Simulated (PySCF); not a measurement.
Positional isomers: benzothiophene methyl+silyl. Isolated molecules, 0 K electronic values unless said otherwise. Strings in code marks are SMILES.

The T1 excitation (TDA) from two functionals at the same geometries (B3LYP-D3(BJ)/def2-SVP), both in PySCF: PBE-D3(BJ)/def2-TZVP and M06-2X/def2-TZVP. Excitations are Tamm–Dancoff values on a coarser integration grid. The basis has no diffuse functions, so Rydberg states are missing or too high.

```tsv
species	PBE-D3(BJ)/def2-TZVP (eV)
`Cc1c([SiH3])ccc2ccsc12`	3.11
`Cc1c([SiH3])ccc2sccc12`	3.21
`c1ccc2c(C)c([SiH3])sc2c1`	3.04
`Cc1cc([SiH3])c2sccc2c1`	3.24
`Cc1cc([SiH3])cc2ccsc12`	3.29
`Cc1cc([SiH3])cc2sccc12`	3.14
`Cc1cc2c(s1)cccc2[SiH3]`	3.18
`c12c(sc(C)c1)cc(cc2)[SiH3]`	3.23
`c1cc2cc(C)sc2c([SiH3])c1`	3.25
`Cc1cc2sccc2cc1[SiH3]`	3.28
```

Q: What does M06-2X/def2-TZVP give for each?

A: 
- `Cc1c([SiH3])ccc2ccsc12`: 3.54
- `Cc1c([SiH3])ccc2sccc12`: 3.66
- `c1ccc2c(C)c([SiH3])sc2c1`: 3.48
- `Cc1cc([SiH3])c2sccc2c1`: 3.69
- `Cc1cc([SiH3])cc2ccsc12`: 3.73
- `Cc1cc([SiH3])cc2sccc12`: 3.56
- `Cc1cc2c(s1)cccc2[SiH3]`: 3.62
- `c12c(sc(C)c1)cc(cc2)[SiH3]`: 3.65
- `c1cc2cc(C)sc2c([SiH3])c1`: 3.70
- `Cc1cc2sccc2cc1[SiH3]`: 3.72
Over these rows, drawn at random from the members with no instability flagged (it was tested for open shells, ions and some series alone), PBE minus M06-2X: mean -0.44 eV, from -0.45 eV to -0.42 eV.
